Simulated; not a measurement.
`[OH][Ge]([OH])([OH])[SiH3]` + `CC1N[SiH2]1` → `CC1[SiH2]N1[SiH3]` + `[OH][GeH]([OH])[OH]`  (cleavage of the Si–Ge bond)

Program: an electronic-structure code. Geometries: PBE0-D4/def2-TZVP. ΔE: electronic, gas phase. CCSD(T)/CBS is the MP2 limit (def2-TZVPP, def2-QZVPP) plus CCSD(T) − MP2 in def2-TZVPP, frozen cores. DFT in def2-TZVPP. B3LYP here is the variant with VWN-RPA as its local correlation; programs differ in this. For Ge outer-core shells are correlated without core-valence functions, which leaves a few kJ/mol of doubt a bond. Scalar relativity is left out up to krypton. Each species was taken in one conformer, which may not be the lowest.

```
  level  ΔE (kJ/mol)
ωB97M-V        -51.9
  B3LYP        -45.5
```

Problem. What does CCSD(T)/CBS give? (Best estimate.)

Solution. The program gave: -51.6 kJ/mol. The listed levels differ from it by -0.3, 6.1 kJ/mol.

Largest T1 diagnostic among the species: 0.013.

The D4 term adds −4.0 kJ/mol with B3LYP and −2.2 kJ/mol with PBE0; it sums over pairs of atoms, weighted by their polarisabilities, and B3LYP, whose exchange is more repulsive, gets the larger term. From PBE to PBE0 (25 % exact exchange), in def2-TZVPP and without D4, ΔE moves by −10.2 kJ/mol. In def2-TZVPP, CCSD(T) changes the Hartree–Fock value by +18.9 kJ/mol (the triples alone add +2.5 kJ/mol) and MP2 changes it by +10.6 kJ/mol.

CCSD(T)/CBS has its own doubt, a few kJ/mol and more with outer-core shells, so smaller differences from it don't rank the levels.

Wall times of runs on species here (8 to 14 atoms): PBE0-D4/def2-TZVPP single point (4 runs), 2.5 to 5.5 s each on 2 to 4 threads; CCSD(T)/def2-TZVPP single point (4 runs), 6.5 s to 11 min each on 2 to 4 threads, plus one NVIDIA H100 GPU for one of the runs. They ran on various AMD EPYC and Arm Neoverse processors (where recorded). Some hosts and some GPUs were shared, and the program was a development build.
